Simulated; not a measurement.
`CO[SiH2]CN` + H–F → `CO[SiH2]CF` + NH₃  (substitution at a C–N bond)

Isolated molecules relaxed with PBE0-D4/def2-TZVP; ΔE leaves out vibrations. CCSD(T)/CBS is the MP2 limit (def2-TZVPP, def2-QZVPP) plus CCSD(T) − MP2 in def2-TZVPP, frozen cores. This one scheme is used for every species. Functionals use def2-TZVPP. B3LYP here is the variant with VWN-RPA as its local correlation; programs differ in this. Each species was taken in one conformer, which may not be the lowest.

Q: Is it downhill or uphill in electronic energy at CCSD(T)/CBS, and by how much? (Estimate.)

A: The calculation gave: Uphill: ΔE = +23.5 kJ/mol.

Q: What do these levels give: ωB97M-V, PBE, r2SCAN, B3LYP, HF/def2-TZVPP, HF/CBS(def2)? (Best estimate.)

A: the program gave: ωB97M-V 15.3, PBE 11.6, r2SCAN 10.7, B3LYP 5.1, HF/def2-TZVPP 3.8, HF/CBS(def2) 3.8 kJ/mol.

Largest T1 diagnostic among the species: 0.011.

In def2-TZVPP, CCSD(T) changes the Hartree–Fock value by +17.9 kJ/mol (the triples alone add +1.6 kJ/mol) and MP2 changes it by +25.7 kJ/mol. From PBE to PBE0 (25 % exact exchange), in def2-TZVPP and without D4, ΔE moves by +4.9 kJ/mol.

Wall times of runs on species here (2 to 14 atoms): B97M-V/def2-TZVPP single point (2 runs), 0.45 to 1.2 s each on 2 threads; CCSD(T)/def2-TZVPP single point (4 runs), 0.25 s to 6.1 min each on 2 to 4 threads. They ran on various AMD EPYC and Arm Neoverse processors (where recorded). Some hosts were shared, so the times are rough. The program was a development build.
